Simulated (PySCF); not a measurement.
BH5O4Ti, multiplicity 1. Atoms are numbered in the order given.

```xyz
11

O      1.3425     0.7458     0.0693
Ti    -0.3165    -0.0369    -0.0270
O     -0.1030    -1.8048    -0.0930
H     -0.1647    -2.5123     0.5598
O     -1.1535     0.5113    -1.5058
H     -1.3984     0.0434    -2.3133
O     -1.2394     0.4044     1.4372
H     -2.0539     0.9105     1.5459
B      2.6607     0.5287     0.2030
H      3.4153     1.4829     0.2245
H      3.0880    -0.6093     0.3008
```

The structure is a stationary point at r2SCAN-D4/def2-SVP. The spin state was assumed, not searched. The values are those of a single conformer.

Calculation: r2SCAN/def2-TZVP (PySCF).

ESP charges are fitted to the potential on shells at 1.4 to 2.0 van der Waals radii. Atomic charges (e):

```csv
atom,IAO,ESP fit,Löwdin,Mulliken,meta-Löwdin
O1,-0.55,-0.42,0.15,-0.63,-0.53
Ti2,…,1.23,0.40,1.57,1.43
O3,-0.72,-0.77,-0.23,-0.69,-0.69
H4,…,0.46,0.18,0.34,0.36
O5,-0.72,-0.77,-0.24,-0.70,-0.70
H6,…,0.47,0.18,0.34,0.36
O7,-0.72,-0.76,-0.24,-0.70,-0.69
H8,…,0.45,0.18,0.34,0.36
B9,…,0.41,-0.45,0.20,0.13
H10,-0.02,-0.15,0.04,-0.03,-0.01
H11,-0.03,-0.15,0.04,-0.04,-0.02
```

Question: Complete the blanks. (Estimate from the structure and the level; the computed values follow.)

Answer: 
- Ti2, IAO: 1.47
- H4, IAO: 0.38
- H6, IAO: 0.38
- H8, IAO: 0.38
- B9, IAO: 0.16
